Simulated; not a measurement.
Results of a calculation; reference values are marked as such.
Species: At41+. Configuration: [Kr] 4d8.

Code: a radial shooting solver on a logarithmic mesh with Libxc functionals. Model: scalar-relativistic Kohn-Sham, PBE, spin-polarised, spherical densities, finite nucleus; open shells are filled with parallel spins first (spin-orbit coupling, left out, can overturn this in heavy ions); Fermi nuclear charge, rms radius 5.5391 fm.

Energy parts (eV):
total: -593808.01
kinetic: 681878.09
electron-nucleus: -1404411.28
Hartree: 137891.58
exchange-correlation: -9166.40

Orbitals (lengths in bohr, moments of r in powers of bohr):
| orbital | occ. | eigenvalue (eV) | <r^4> |
|---|---|---|---|
| 1s up | 1 | -97667.52 | 2.955e-07 |
| 1s down | 1 | -97667.48 | 2.955e-07 |
| 2s up | 1 | -19196.22 | 0.00004197 |
| 2s down | 1 | -19193.69 | 0.00004197 |
| 2p up | 3 | -16603.77 | 0.00003569 |
| 2p down | 3 | -16601.66 | 0.00003568 |
| 3s up | 1 | -6031.070 | 0.001446 |
| 3s down | 1 | -6029.864 | 0.001444 |
| 3p up | 3 | -5292.650 | 0.001620 |
| 3p down | 3 | -5291.306 | 0.001618 |
| 3d up | 5 | -4583.608 | 0.001222 |
| 3d down | 5 | -4581.530 | 0.001221 |
| 4s up | 1 | -2607.342 | 0.02325 |
| 4s down | 1 | -2601.734 | 0.02328 |
| 4p up | 3 | -2342.160 | 0.02833 |
| 4p down | 3 | -2336.670 | 0.02839 |
| 4d up | 5 | -2063.960 | 0.03018 |
| 4d down | 3 | -2058.449 | 0.03027 |
| 5s up | 0 | -1434.969 | 0.2105 |
| 5s down | 0 | -1432.536 | 0.2113 |
| 5p up | 0 | -1319.593 | 0.2577 |
| 5p down | 0 | -1317.351 | 0.2588 |

The highest occupied level is 4d down at -2058.4 eV. The density falls to 0.001 e/bohr^3 at r = 0.99 bohr.

Cost: the calculation behind this took 0.27 s of wall time on one thread (processor not recorded).
